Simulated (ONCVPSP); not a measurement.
# How hard is this Sr ONCV potential?

- Element: strontium
- Generator: ONCVPSP 4.0.1
- Type: optimised norm-conserving Vanderbilt (ONCV)
- Functional: PBE
- Relativity: fully relativistic
- Frozen core: [Ar] 3d10 4s2
- Valence charge: 8
- Reference configuration: 4p6 5s2
- Partial waves: 5s: rc 2.95 bohr, ncon 4, nbas 8, qcut 2.7 1/bohr, 2 projectors, debl 1.2 Ha; 4p: rc 2.45 bohr, ncon 5, nbas 8, qcut 5.2 1/bohr, 1 projector; d scattering state at 0.32 Ha: rc 3.05 bohr, ncon 3, nbas 7, qcut 3.4 1/bohr, 2 projectors, debl 0.8 Ha
- Local potential: polynomial inside 1.60 bohr (lpopt 5, dvloc0 3 Ha)
- Core correction: polynomial model core, fcfact 0.55

Open shells are filled in proportion to 2j + 1.

In the d channel the program set the typed energies aside and used -0.046, 0.754 Ha (j = l + 1/2; the other j can differ).

Q: For each optimised wave give the share of its norm inside rc, the residual kinetic energy above qcut (Ha) and the cutoffs (Ha) for errors of 10, 1, 0.1 and 0.01 mHa per electron.

A:

```json
{"wave": "5s", "norm inside rc": "0.174", "residual KE": "1.3e-04", "10 mHa": "0.7", "1 mHa": "1.5", "0.1 mHa": "5.2", "0.01 mHa": "19.3"}
{"wave": "s projector 2", "norm inside rc": "0.165", "residual KE": "2.4e-04", "10 mHa": "2.6", "1 mHa": "3.3", "0.1 mHa": "4.2", "0.01 mHa": "9.1"}
{"wave": "4p j=3/2", "norm inside rc": "0.917", "residual KE": "5.0e-06", "10 mHa": "5.7", "1 mHa": "7.5", "0.1 mHa": "8.9", "0.01 mHa": "11.0"}
{"wave": "4p j=1/2", "norm inside rc": "0.926", "residual KE": "2.9e-06", "10 mHa": "6.0", "1 mHa": "8.0", "0.1 mHa": "9.5", "0.01 mHa": "11.3"}
{"wave": "d projector 1 j=5/2", "norm inside rc": "0.487", "residual KE": "4.0e-04", "10 mHa": "4.0", "1 mHa": "5.3", "0.1 mHa": "13.7", "0.01 mHa": "28.5"}
{"wave": "d projector 2 j=5/2", "norm inside rc": "0.161", "residual KE": "3.7e-03", "10 mHa": "5.0", "1 mHa": "7.8", "0.1 mHa": "22.8", "0.01 mHa": "32.2"}
{"wave": "d projector 1 j=3/2", "norm inside rc": "0.497", "residual KE": "4.2e-04", "10 mHa": "4.0", "1 mHa": "5.4", "0.1 mHa": "14.2", "0.01 mHa": "29.3"}
{"wave": "d projector 2 j=3/2", "norm inside rc": "0.162", "residual KE": "3.8e-03", "10 mHa": "5.1", "1 mHa": "7.9", "0.1 mHa": "23.0", "0.01 mHa": "32.4"}
```

The occupied waves need 8.0 Ha and 9.5 Ha for 1 and 0.1 mHa. Note: ghosts flagged at negative energy: s at -21.4 eV; no localised positive-energy state flagged. A true bound ghost makes a file unfit for plane-wave use. 2 of 4 tests not solved or not reliable.

The ONCVPSP run behind this took 3.9 s (wall time) on one thread (processor not recorded).
